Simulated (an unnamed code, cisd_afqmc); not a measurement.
System: As2, charge 0, singlet. As2 (λ1-arsanylarsenic, SMILES [As]#[As]).
B3LYP-D3(BJ)/def2-TZVP minimum from the unnamed code:
```
As
As 1 2.1041
```
Charge 0, spin multiplicity 1.

Atomisation energy term by term, kcal/mol (programs: unnamed code, cisd_afqmc). Open shells are spin-unrestricted; no spin-orbit coupling. Correlated methods leave the cores frozen (noble-gas shells, and filled d and f shells in the p block). No relativity. AFQMC/CISD: phaseless, guided by CISD from CCSD amplitudes; bars are statistical, one sigma. Outlying blocks are dropped, and bars are widened where a walk drifts. Over all cases where full CI ran beside it in this data, AFQMC minus full CI had a median of +0.1 mEh and passed +0.4 mEh in a tenth of the cases. CBS(X,Y): correlation extrapolated as X^-3, Hartree-Fock from the larger set (Q,5: extrapolated as (X+1)exp(-9√X)). A bracket is a step between two methods taken in the basis named. The restricted determinant of As2 ([As]#[As], singlet) is unstable towards broken spin symmetry in at least one set run.

```json
[
 {"term": "Hartree-Fock", "basis": "CBS(cc-pVQZ,cc-pV5Z)", "kcal/mol": "12.01"},
 {"term": "CCSD correlation", "basis": "CBS(cc-pVQZ,cc-pV5Z)", "kcal/mol": "68.15"},
 {"term": "(T)", "basis": "CBS(cc-pVQZ,cc-pV5Z)", "kcal/mol": "9.28"},
 {"term": "CCSDT(Q) - CCSD(T)", "basis": "cc-pV5Z", "kcal/mol": "0.92"},
 {"term": "CCSDTQ - CCSDT(Q)", "basis": "cc-pVDZ", "kcal/mol": "-0.12"},
 {"term": "minus zero-point energy", "basis": "B3LYP-D3(BJ)/def2-TZVP, harmonic", "kcal/mol": "-0.64"},
 {"term": "sum: D0", "basis": "", "kcal/mol": "89.6"}
]
```

The step beyond CCSD(T) by other levels: CCSDTQ in cc-pVDZ 1.04; AFQMC/CISD in cc-pVDZ 0.36 ± 0.33; CCSDT(Q) in cc-pVDZ 1.16; AFQMC/CISD in cc-pVTZ -0.17 ± 0.26; CCSDT(Q) in cc-pVTZ 0.95; CCSDT(Q) in cc-pVQZ 0.95 kcal/mol.
